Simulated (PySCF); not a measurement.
**How the method moves the HOMO and LUMO of `C[Si](C)(F)[GeH3]`**

Compound: C2H9FGeSi.
Z-matrix (Å and degrees, PBE0-D3(BJ)/def2-SVP geometry), rows numbered from 1:
```
C 
Si  1  1.8678
C   2  1.8677  1  111.81
F   2  1.6411  1  107.63  3  -118.05
Ge  2  2.3832  1  111.48  3   125.06
H   1  1.1018  2  110.40  3    58.47
H   1  1.1004  2  111.40  3   178.71
H   1  1.1016  2  110.52  3   -61.09
H   3  1.1013  2  111.11  1   -51.43
H   3  1.1021  2  110.29  1    68.40
H   3  1.1005  2  110.97  1  -172.08
H   5  1.5407  2  111.62  1    63.86
H   5  1.5439  2  110.15  1   -55.68
H   5  1.5414  2  111.49  1  -175.03
```

Basis pcSseg-1 throughout (PySCF), one geometry. Geometry: PBE0-D3(BJ)/def2-SVP; no solvent, vibrations or thermal averaging. The calculation is non-relativistic, for germanium too.

Q: How do the orbital energies, the gap and the dipole change with the method?

A: 
```json
{"method": "BLYP", "kind": "GGA", "HOMO (eV)": "-6.58", "LUMO (eV)": "-0.34", "gap (eV)": "6.23", "μ (D)": "1.92", "SCF cycles": "13"}
{"method": "OPBE", "kind": "GGA", "HOMO (eV)": "-6.69", "LUMO (eV)": "-0.36", "gap (eV)": "6.33", "μ (D)": "1.93", "SCF cycles": "12"}
{"method": "PBE", "kind": "GGA", "HOMO (eV)": "-6.71", "LUMO (eV)": "-0.51", "gap (eV)": "6.20", "μ (D)": "1.94", "SCF cycles": "13"}
{"method": "B97-D", "kind": "GGA", "HOMO (eV)": "-6.71", "LUMO (eV)": "-0.39", "gap (eV)": "6.33", "μ (D)": "1.95", "SCF cycles": "12"}
{"method": "KT2", "kind": "GGA", "HOMO (eV)": "-6.81", "LUMO (eV)": "-0.68", "gap (eV)": "6.12", "μ (D)": "1.93", "SCF cycles": "12"}
{"method": "LDA", "kind": "LDA", "HOMO (eV)": "-6.81", "LUMO (eV)": "-0.71", "gap (eV)": "6.10", "μ (D)": "2.02", "SCF cycles": "13"}
{"method": "KT3", "kind": "GGA", "HOMO (eV)": "-6.82", "LUMO (eV)": "-0.54", "gap (eV)": "6.27", "μ (D)": "1.89", "SCF cycles": "12"}
{"method": "BP86", "kind": "GGA", "HOMO (eV)": "-6.82", "LUMO (eV)": "-0.60", "gap (eV)": "6.23", "μ (D)": "1.96", "SCF cycles": "13"}
{"method": "B97-2", "kind": "global hybrid", "HOMO (eV)": "-7.67", "LUMO (eV)": "0.31", "gap (eV)": "7.99", "μ (D)": "2.00", "SCF cycles": "11"}
{"method": "B3LYP", "kind": "global hybrid", "HOMO (eV)": "-7.69", "LUMO (eV)": "0.16", "gap (eV)": "7.85", "μ (D)": "1.98", "SCF cycles": "11"}
{"method": "PBE0", "kind": "global hybrid", "HOMO (eV)": "-7.90", "LUMO (eV)": "0.32", "gap (eV)": "8.22", "μ (D)": "2.01", "SCF cycles": "11"}
{"method": "mPW1PW91", "kind": "global hybrid", "HOMO (eV)": "-7.93", "LUMO (eV)": "0.32", "gap (eV)": "8.25", "μ (D)": "2.01", "SCF cycles": "11"}
{"method": "BHandHLYP", "kind": "global hybrid", "HOMO (eV)": "-8.97", "LUMO (eV)": "1.28", "gap (eV)": "10.25", "μ (D)": "2.04", "SCF cycles": "10"}
{"method": "CAM-B3LYP", "kind": "range-separated hybrid", "HOMO (eV)": "-9.16", "LUMO (eV)": "1.43", "gap (eV)": "10.60", "μ (D)": "1.99", "SCF cycles": "11"}
{"method": "wB97X-D", "kind": "range-separated hybrid", "HOMO (eV)": "-9.70", "LUMO (eV)": "2.07", "gap (eV)": "11.77", "μ (D)": "2.02", "SCF cycles": "11"}
{"method": "LC-wPBE", "kind": "range-separated hybrid", "HOMO (eV)": "-10.46", "LUMO (eV)": "2.53", "gap (eV)": "12.99", "μ (D)": "1.99", "SCF cycles": "11"}
{"method": "HF", "kind": "Hartree–Fock", "HOMO (eV)": "-10.63", "LUMO (eV)": "3.60", "gap (eV)": "14.24", "μ (D)": "2.09", "SCF cycles": "10"}
```

The HOMO spans 4.06 eV, from BLYP down to HF, and the gap runs from 6.10 eV (LDA) to 14.24 eV (HF). Over the methods BLYP (0 %), OPBE (0 %), PBE (0 %), B97-D (0 %), KT2 (0 %), LDA (0 %), KT3 (0 %), BP86 (0 %), B97-2 (21 %), B3LYP (20 %), PBE0 (25 %), mPW1PW91 (25 %), BHandHLYP (50 %), HF (100 %), a straight line through the gap against the share of exact exchange rises by 0.80 eV for each 10 % (correlation coefficient 1.000). The dipole ranges from 1.89 D (KT3) to 2.09 D (HF). This basis has no diffuse functions.

Time and hardware: 17 timed runs behind this (inputs of 14 atoms) took 15 to 36 s of wall time each (median 31 s), on one thread of Arm Neoverse N1 or Arm Neoverse V2. For example: HF/pcSseg-1 NMR shielding, 15 s; mPW1PW91/pcSseg-1 NMR shielding, 19 s; CAM-B3LYP/pcSseg-1 NMR shielding, 29 s; OPBE/pcSseg-1 NMR shielding, 35 s; B97-D/pcSseg-1 NMR shielding, 36 s; BP86/pcSseg-1 NMR shielding, 36 s. Each time covers all that its run computed. The hosts were shared, so the times are rough.
